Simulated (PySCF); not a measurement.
methoxysilylmethanol (C2H8O2Si), SMILES CO[SiH2]CO.

The structure is a stationary point at PBE0-D3(BJ)/def2-SVP. One conformer was computed; it need not be the lowest.

Two levels are set side by side: TDA-PBE/def2-SVPD (PySCF) and TDA-B3LYP/def2-SVPD (PySCF). Vertical, same geometry. The lowest singlet is HOMO→LUMO 99 % with PBE and HOMO→LUMO 96 % with the other functional; states are paired by order. Differences are taken from unrounded values.

```tsv
quantity	TDA-B3LYP	TDA-PBE	TDA-PBE minus TDA-B3LYP
lowest singlet excitation (eV)	6.07	5.48	-0.59
lowest triplet excitation (TDA) (eV)	5.72	5.16	-0.56
first bright state (f over 0.05) (eV)	7.40	6.54	-0.86
its oscillator strength	0.12	0.06	-0.06
```

A lower first singlet is the usual sign of a functional without exact exchange. Differences between two approximate levels are no errors against the true value.

Rough cost on one machine, each run with all the roots and properties that it gave: TDA-B3LYP against TDA-PBE about 2 times.
